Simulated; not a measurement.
Reactions of `[F][GeH]1[CH2][B]1[SiH3]`.

Gas-phase electronic energies from the program, PBE0-D4/def2-TZVP geometries. CCSD(T)/CBS adds triple-zeta CCSD(T) − MP2 to the extrapolated MP2 energy (def2 sets, frozen cores). This one scheme is used for every species, atoms too. For atomizations the MP2-based limit and the directly extrapolated one differ by several kJ/mol either way, and by 10 to 25 for some Ge, Se and Sn compounds, so smaller differences from it don't rank the levels. DFT in def2-TZVPP. Open shells (•) are unrestricted, without spin–orbit coupling. Spin–orbit coupling would lower the free atoms: a little for B, C, F, Si; clearly for Ge. For Ge outer-core shells are correlated without core-valence functions, so the limit isn't a true one: a few kJ/mol of doubt a bond, and 10 to 20 or more in all where bonds break to atoms. Scalar relativity is left out up to krypton. One conformer a species, not always the lowest.

```
                                                                                               reaction  CCSD(T)/CBS(def2) (eV)
`[F][GeH]1[CH2][B]1[SiH3]` + `[OH][GeH]([OH])[OH]` → `[OH][GeH]([OH])[O][SiH3]` + `[F][GeH]1[BH][CH2]1`                   -1.00
                                          `[F][GeH]1[CH2][B]1[SiH3]` → `[F][GeH]1[BH][CH2]1` + `[SiH2]`                    2.49
                     `[F][GeH]1[CH2][B]1[SiH3]` + `CC(O)Cl` → `CC(O)([SiH3])Cl` + `[F][GeH]1[BH][CH2]1`                    0.25
                       `[F][GeH]1[CH2][B]1[SiH3]` + `CC1BO1` → `CC1([SiH3])BO1` + `[F][GeH]1[BH][CH2]1`                       ?
                             `[F][GeH]1[CH2][B]1[SiH3]` + `CBCC` → `CCBC[SiH3]` + `[F][GeH]1[BH][CH2]1`                   -0.09
                                           `[F][GeH]1[CH2][B]1[SiH3]` → B• + C• + F• + Ge• + 6 H• + Si•                   37.71
                 `[F][GeH]1[CH2][B]1[SiH3]` + `N1[SiH2]P1` → `[SiH3]N1[SiH2]P1` + `[F][GeH]1[BH][CH2]1`                       ?
`[F][GeH]1[CH2][B]1[SiH3]` + `[OH][GeH2][O][SiH3]` → `[SiH3][O][GeH2][O][SiH3]` + `[F][GeH]1[BH][CH2]1`                   -1.00
                                         `[F][GeH]1[CH2][B]1[SiH3]` + H₂ → `[F][GeH]1[BH][CH2]1` + SiH₄                       ?
```

**Question.** Fill in the missing values. (An estimate is asked.)

**Answer.** Computed: `[F][GeH]1[CH2][B]1[SiH3]` + `CC1BO1` → `CC1([SiH3])BO1` + `[F][GeH]1[BH][CH2]1`: +0.12 eV; `[F][GeH]1[CH2][B]1[SiH3]` + `N1[SiH2]P1` → `[SiH3]N1[SiH2]P1` + `[F][GeH]1[BH][CH2]1`: -0.72 eV; `[F][GeH]1[CH2][B]1[SiH3]` + H₂ → `[F][GeH]1[BH][CH2]1` + SiH₄: -0.16 eV.

Largest T1 diagnostic: 0.015, for `CC1([SiH3])BO1`.

Wall-clock times of runs on species here (2 to 16 atoms): PBE0-D4/def2-TZVPP single point (17 runs), 0.05 to 6 s each on 2 to 8 threads; PBE0-D4/def2-TZVP relaxation (17 runs), 0.15 to 52 s each on 2 to 8 threads, plus one NVIDIA H100 GPU for one of the runs; CCSD(T)/def2-TZVPP single point (17 runs), 0.1 s to 23 min each on 2 to 8 threads, plus one NVIDIA H100 GPU for one of the runs; PBE0-D4/def2-TZVP vibrational analysis (14 runs), 0.15 s to 5.3 min each on 2 to 8 threads. They ran on various AMD EPYC, Arm Neoverse and Intel Xeon processors (where recorded). Some hosts and some GPUs were shared, so the times are rough. The program was a development build.
